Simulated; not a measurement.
Cf V, 94 electrons, occupied as [Rn] 5f7 6f1 (not the ground configuration). All-electron calculation, scalar-relativistic Kohn-Sham, PBEsol, spin-polarised, spherical densities, finite nucleus; open shells are filled with parallel spins first (spin-orbit coupling, left out, can overturn this in heavy ions); Fermi nuclear charge, rms radius 5.84 fm (estimated from 0.836 A^(1/3) + 0.57 fm). Program: a radial shooting solver on a logarithmic mesh with Libxc functionals.

Local quantities along the radius. ELF = 1/(1 + alpha^2) is the electron localisation function; alpha = (tau - tau_W)/tau_unif compares the Pauli kinetic energy density with that of the uniform gas (summed over spins); r v_xc is r times the local exchange-correlation potential of spin up (hartree bohr); 4 pi r^2 rho is in e/bohr; -r V(r) is the screened charge that the Kohn-Sham potential of spin up presents (atomic units). tau is taken from the large components.

| r (bohr) | ELF | alpha | r v_xc | 4 pi r^2 rho | -r V(r) |
|---|---|---|---|---|---|
| 0.0005988 | 1.000 | 0.01587 | -0.1262 | 16.22 | 97.61 |
| 0.0008246 | 1.000 | 0.01819 | -0.1459 | 24.41 | 97.44 |
| 0.001127 | 1.000 | 0.02150 | -0.1718 | 35.69 | 97.22 |
| 0.001551 | 0.999 | 0.02668 | -0.2061 | 51.40 | 96.90 |
| 0.002136 | 0.999 | 0.03507 | -0.2485 | 71.59 | 96.47 |
| 0.002942 | 0.998 | 0.04973 | -0.2980 | 95.32 | 95.89 |
| 0.004019 | 0.994 | 0.07680 | -0.3511 | 118.9 | 95.13 |
| 0.005535 | 0.982 | 0.1354 | -0.4061 | 137.8 | 94.10 |
| 0.007623 | 0.930 | 0.2743 | -0.4546 | 144.7 | 92.74 |
| 0.0105 | 0.726 | 0.6146 | -0.4899 | 137.4 | 90.98 |
| 0.01434 | 0.410 | 1.200 | -0.5162 | 126.7 | 88.76 |
| 0.01975 | 0.360 | 1.334 | -0.5779 | 134.0 | 85.89 |
| 0.0272 | 0.606 | 0.8058 | -0.7165 | 168.8 | 82.31 |
| 0.03745 | 0.747 | 0.5820 | -0.8464 | 196.2 | 77.88 |
| 0.05117 | 0.569 | 0.8702 | -0.8932 | 177.1 | 72.65 |
| 0.07047 | 0.352 | 1.357 | -0.9281 | 156.0 | 66.34 |
| 0.09704 | 0.621 | 0.7806 | -1.139 | 185.7 | 59.19 |
| 0.1336 | 0.638 | 0.7534 | -1.234 | 170.9 | 51.28 |
| 0.1826 | 0.315 | 1.474 | -1.183 | 121.9 | 43.09 |
| 0.2514 | 0.645 | 0.7427 | -1.443 | 140.7 | 34.72 |
| 0.3462 | 0.622 | 0.7797 | -1.452 | 105.1 | 26.92 |
| 0.4768 | 0.306 | 1.505 | -1.252 | 52.83 | 20.24 |
| 0.6514 | 0.635 | 0.7577 | -1.445 | 46.41 | 14.91 |
| 0.8971 | 0.497 | 1.005 | -1.427 | 28.95 | 10.58 |
| 1.235 | 0.502 | 0.9950 | -1.331 | 15.90 | 7.696 |
| 1.701 | 0.569 | 0.8710 | -1.135 | 7.088 | 6.035 |
| 2.324 | 0.118 | 2.730 | -0.7659 | 1.660 | 5.128 |
| 3.201 | 0.019 | 7.101 | -0.6059 | 0.4466 | 4.749 |
| 4.408 | 0.019 | 7.160 | -0.5878 | 0.2286 | 4.622 |
| 6.07 | 0.003 | 17.26 | -0.4001 | 0.04361 | 4.403 |
| 8.293 | 0.000 | 109.2 | -0.2358 | 0.002007 | 4.236 |

On this mesh the ELF has minima near r = 0.017, 0.070, 0.18, 0.48, 1.1 bohr, which separate the shells, and maxima near 0.037 (0.75), 0.11 (0.70), 0.30 (0.71), 0.65 (0.64), 1.4 (0.58).

The run behind this took 5.4 s of wall time on one thread (processor not recorded).
